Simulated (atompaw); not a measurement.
## Logarithmic derivatives: Br, PAW (atompaw)

atompaw 4.2.0.5 input, output lines left out:

```
Br 35
GGA-PBESOL scalarrelativistic loggrid 1500 logderivrange -19 5 601
4 4 3 0 0 0
4 1 5
0 0 0
c
c
v
v
c
v
v
v
2
1.15 1.05 1.05 0.90
n
n
y
-4.79
n
custom polynom vanderbiltortho sinc
3 0 troulliermartins
0.85
1.00
0.90
1.15
1.15
1.15
```

The phase is arctan(r·u′/u) with u = r·R(r), unwrapped; energies in Ry, scanned from -19 to 5 Ry. A pole is an energy at which the radial function vanishes at the test radius. The pseudo phase is shifted by a multiple of π to meet the all-electron one at the reference energy, and phase errors are pseudo minus all-electron; the curves can meet again beyond the range given. Levels narrower than the energy grid can be missing from the lists of poles.

Q: For each channel, where are the poles, and over which energies does the pseudopotential scatter like the atom?

A:

```tsv
channel	radius (bohr)	reference energy (Ry)	poles, all-electron	poles, pseudo	unbroken range about the reference energy with phases within 0.05 rad	phase error 1 Ry above the reference energy (rad)
s	1.15	-1.48	-16.94	-16.94	the whole range	+0.000
p	1.15	-0.58	-12.04	-12.04	below 2.2	-0.002
d	1.15	-4.90	-3.91	-3.91	the whole range	+0.000
```

Phases in the s channel:

```json
{"E (Ry)": "-19.00", "all-electron": "1.150", "pseudo": "1.150"}
{"E (Ry)": "-18.52", "all-electron": "0.991", "pseudo": "0.992"}
{"E (Ry)": "-18.04", "all-electron": "0.256", "pseudo": "0.257"}
{"E (Ry)": "-17.56", "all-electron": "-1.234", "pseudo": "-1.234"}
{"E (Ry)": "-17.08", "all-electron": "-1.534", "pseudo": "-1.534"}
{"E (Ry)": "-16.60", "all-electron": "-1.631", "pseudo": "-1.631"}
{"E (Ry)": "-16.12", "all-electron": "-1.679", "pseudo": "-1.679"}
{"E (Ry)": "-15.64", "all-electron": "-1.710", "pseudo": "-1.710"}
{"E (Ry)": "-15.16", "all-electron": "-1.731", "pseudo": "-1.731"}
{"E (Ry)": "-14.68", "all-electron": "-1.748", "pseudo": "-1.748"}
{"E (Ry)": "-14.20", "all-electron": "-1.762", "pseudo": "-1.762"}
{"E (Ry)": "-13.72", "all-electron": "-1.774", "pseudo": "-1.774"}
{"E (Ry)": "-13.24", "all-electron": "-1.785", "pseudo": "-1.785"}
{"E (Ry)": "-12.76", "all-electron": "-1.795", "pseudo": "-1.795"}
{"E (Ry)": "-12.28", "all-electron": "-1.805", "pseudo": "-1.805"}
{"E (Ry)": "-11.80", "all-electron": "-1.815", "pseudo": "-1.815"}
{"E (Ry)": "-11.32", "all-electron": "-1.824", "pseudo": "-1.824"}
{"E (Ry)": "-10.84", "all-electron": "-1.834", "pseudo": "-1.834"}
{"E (Ry)": "-10.36", "all-electron": "-1.844", "pseudo": "-1.844"}
{"E (Ry)": "-9.88", "all-electron": "-1.855", "pseudo": "-1.855"}
{"E (Ry)": "-9.40", "all-electron": "-1.866", "pseudo": "-1.866"}
{"E (Ry)": "-8.92", "all-electron": "-1.877", "pseudo": "-1.877"}
{"E (Ry)": "-8.44", "all-electron": "-1.889", "pseudo": "-1.889"}
{"E (Ry)": "-7.96", "all-electron": "-1.903", "pseudo": "-1.903"}
{"E (Ry)": "-7.48", "all-electron": "-1.917", "pseudo": "-1.917"}
{"E (Ry)": "-7.00", "all-electron": "-1.932", "pseudo": "-1.932"}
{"E (Ry)": "-6.52", "all-electron": "-1.949", "pseudo": "-1.949"}
{"E (Ry)": "-6.04", "all-electron": "-1.968", "pseudo": "-1.968"}
{"E (Ry)": "-5.56", "all-electron": "-1.988", "pseudo": "-1.988"}
{"E (Ry)": "-5.08", "all-electron": "-2.011", "pseudo": "-2.011"}
{"E (Ry)": "-4.60", "all-electron": "-2.037", "pseudo": "-2.037"}
{"E (Ry)": "-4.12", "all-electron": "-2.067", "pseudo": "-2.067"}
{"E (Ry)": "-3.64", "all-electron": "-2.101", "pseudo": "-2.101"}
{"E (Ry)": "-3.16", "all-electron": "-2.140", "pseudo": "-2.140"}
{"E (Ry)": "-2.68", "all-electron": "-2.186", "pseudo": "-2.186"}
{"E (Ry)": "-2.20", "all-electron": "-2.240", "pseudo": "-2.240"}
{"E (Ry)": "-1.72", "all-electron": "-2.304", "pseudo": "-2.304"}
{"E (Ry)": "-1.24", "all-electron": "-2.382", "pseudo": "-2.382"}
{"E (Ry)": "-0.76", "all-electron": "-2.477", "pseudo": "-2.477"}
{"E (Ry)": "-0.28", "all-electron": "-2.591", "pseudo": "-2.591"}
{"E (Ry)": "0.20", "all-electron": "-2.730", "pseudo": "-2.730"}
{"E (Ry)": "0.68", "all-electron": "-2.894", "pseudo": "-2.894"}
{"E (Ry)": "1.16", "all-electron": "-3.080", "pseudo": "-3.080"}
{"E (Ry)": "1.64", "all-electron": "-3.278", "pseudo": "-3.279"}
{"E (Ry)": "2.12", "all-electron": "-3.475", "pseudo": "-3.475"}
{"E (Ry)": "2.60", "all-electron": "-3.655", "pseudo": "-3.656"}
{"E (Ry)": "3.08", "all-electron": "-3.812", "pseudo": "-3.813"}
{"E (Ry)": "3.56", "all-electron": "-3.944", "pseudo": "-3.945"}
{"E (Ry)": "4.04", "all-electron": "-4.052", "pseudo": "-4.054"}
{"E (Ry)": "4.52", "all-electron": "-4.142", "pseudo": "-4.143"}
{"E (Ry)": "5.00", "all-electron": "-4.216", "pseudo": "-4.217"}
```

Cost: the atompaw run behind this took 6.9 s of wall time on one thread (processor not recorded).
